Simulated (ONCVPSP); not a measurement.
**Bk (Z = 97): ONCV pseudisation with PBE, scalar-relativistic reference atom.**

| Quantity | Value |
| --- | --- |
| Element | Bk (Z = 97) |
| Generator | ONCVPSP 4.0.1 |
| Type | optimised norm-conserving Vanderbilt (ONCV) |
| Functional | PBE |
| Relativity | scalar-relativistic |
| Frozen core | [Xe] 4f14 5d10 |
| Valence charge | 19 |
| Reference configuration | 5f9 6s2 6p6 6d0.5 7s1.5 |
| Partial waves | 6s+7s: rc 2.30 bohr, ncon 3, nbas 7, qcut 6 1/bohr, 2 projectors; 6p: rc 2.35 bohr, ncon 5, nbas 10, qcut 4.7 1/bohr, 2 projectors, debl 2.3 Ha; 6d: rc 3.20 bohr, ncon 5, nbas 10, qcut 3.4 1/bohr, 2 projectors, debl 1.1 Ha; 5f: rc 1.50 bohr, ncon 5, nbas 10, qcut 11.2 1/bohr, 2 projectors, debl 3.4 Ha |
| Local potential | polynomial inside 1.15 bohr (lpopt 3, dvloc0 3 Ha) |
| Core correction | none |

Poles of the logarithmic derivatives, all-electron (AE) and pseudo (PS). Narrow ghost or core levels that the grid stepped over were put in at their known energies. s: poles at -1.9, 3.1 (AE) and -1.9, -0.2, 3.1 (PS) Ha. p: poles at -0.5, 4.3 (AE) and -0.5, 3.5, 4.8 (PS) Ha. d: poles at 0.3, 2.7 (AE) and 0.3, 2.7 (PS) Ha. f: poles at 0.8 (AE) and 0.8 (PS) Ha. Test radii: s 2.33, p 2.39, d 3.24, f 1.53 bohr.

- Cutoffs needed: 53 Ha and 58 Ha (the cutoffs (Ha) at which the residual kinetic energy of the hardest occupied pseudo-wave falls to 1 and 0.1 mHa per electron)
- Ghost test: ghosts flagged at negative energy: s at -5.0 eV; GHOST(+) flagged for p at 95.7 eV, d at 490.0 eV; a true bound ghost makes a file unfit for plane-wave use
- Configuration tests: 1 of 4 tests not solved or not reliable

Timing: the ONCVPSP run behind this took 7 s on one thread (processor not recorded).
